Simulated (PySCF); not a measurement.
From one molecule to another.

First species: C7H4ClNO.
InChI=1S/C7H4ClNO/c8-6-1-2-7-5(3-6)4-9-10-7/h1-4H

Second species: C₅H₆F₃PSi.
SMILES with atom numbers: `[CH2:1]=[CH:2]/[C:3]([SiH3:4])=[P:5]\[C:6]([F:7])=[C:8]([F:9])[F:10]` (hydrogens: H11, H12 on C1; H13 on C2; H14, H15, H16 on Si4)

Levels: PBE0/pcSseg-1 for dipole moment, HOMO energy, LUMO energy and HOMO–LUMO gap; GFN2-xTB for rotational constant A and rotational constant C. Geometries: GFN2-xTB. Each species is one conformer at its optimised geometry, gas phase, non-relativistic unless stated. Electronic properties by PySCF.

The conformers computed, where there is a choice (atom-mapped SMILES and torsion angles):
- `[CH2:1]=[CH:2]/[C:3]([SiH3:4])=[P:5]\[C:6]([F:7])=[C:8]([F:9])[F:10]`: C1–C2–C3–Si4 -10°, C3–P5–C6–F7 -62°

```tsv
property	column X	column Y
dipole moment	1.37 D	1.96 D
HOMO energy	-7.34 eV	-7.05 eV
LUMO energy	-1.69 eV	-2.75 eV
HOMO–LUMO gap	5.65 eV	4.30 eV
rotational constant A	3.554 GHz	1.747 GHz
rotational constant C	0.596 GHz	0.449 GHz
```

Question: Which column belongs to which species?

Answer: Column X is the first species and column Y the second. The first has 14 atoms and 78 electrons, the second 16 and 92.

Question: How does each property change from the first species to the second?

Answer: dipole moment +0.59 D; HOMO energy +0.29 eV; LUMO energy -1.06 eV; HOMO–LUMO gap -1.35 eV; rotational constant A -1.807 GHz; rotational constant C -0.147 GHz.

On the first: The dipole matches unit charges of opposite sign 0.28 Å apart (1 e·Å = 4.8032 D). A dipole of 1.37 D is allowed in Cs, and pure rotational transitions are dipole-allowed.

On the second: The dipole matches unit charges of opposite sign 0.41 Å apart (1 e·Å = 4.8032 D).

Run times: of two timed runs behind this (PBE0/pcSseg-1 NMR shielding; inputs of 14 to 16 atoms), the shorter took 51 s of wall time and the longer 64 s, on one thread of Arm Neoverse V1 (where recorded). Some hosts were shared, so the times are rough.
